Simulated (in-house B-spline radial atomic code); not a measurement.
Ionising neutral einsteinium with different functionals

Computed with a B-spline radial code for spherical atoms: scalar-relativistic (spin-free X2C) Hamiltonian, Fermi nucleus of rms radius 5.85048 fm, spin-polarised at highest spin, spherical fractional occupations for the functionals, and exact exchange of hybrids averaged over the configuration. The ionisation energy is the difference of two self-consistent energies, [Rn] 5f11 7s2 → [Rn] 5f11 7s1, without Breit or QED terms; ε is the level of the shell that loses the electron (its least bound occupied spin orbital). There is no spin-orbit coupling in this Hamiltonian.

```tsv
method	rung	ΔSCF (eV)	-ε(7s) (eV)
PBE0	global hybrid	6.19	4.45
B3LYP	global hybrid	6.44	4.41
TPSSh	global hybrid	?	?
BHandHLYP	global hybrid	6.16	4.91
r2SCAN0	global hybrid	6.06	4.52
B97-1	global hybrid	6.47	4.32
HSE06	range-separated hybrid	6.21	4.15
wB97X	range-separated hybrid	6.53	6.24
CAM-B3LYP	range-separated hybrid	6.35	5.40
LC-wPBE	range-separated hybrid	?	?
```

Question: What does LC-wPBE give?

Answer: ΔSCF 5.96 eV, and -ε(7s) = 6.16 eV.

Question: What does TPSSh give?

Answer: ΔSCF 6.10 eV, and -ε(7s) = 4.06 eV.

Question: Among the functionals, which spreads more, the ΔSCF values or the orbital energies?

Answer: The orbital energies: ΔSCF values span about 0.57 eV and the orbital energies 2.17 eV.

Question: How do they compare with the NIST value?

Answer: NIST lists 6.368 eV (measured, ground level to ground level). Errors run from -0.40 to +0.17 eV; CAM-B3LYP is closest (-0.02 eV), but part of that can be cancellation, since the calculations leave out spin-orbit coupling, Breit-QED terms, multiplet and fine-structure energies.

Run times: 10 timed runs behind this took 0.57 to 4.2 s of wall time each (median 0.78 s), on one thread (processor not recorded).
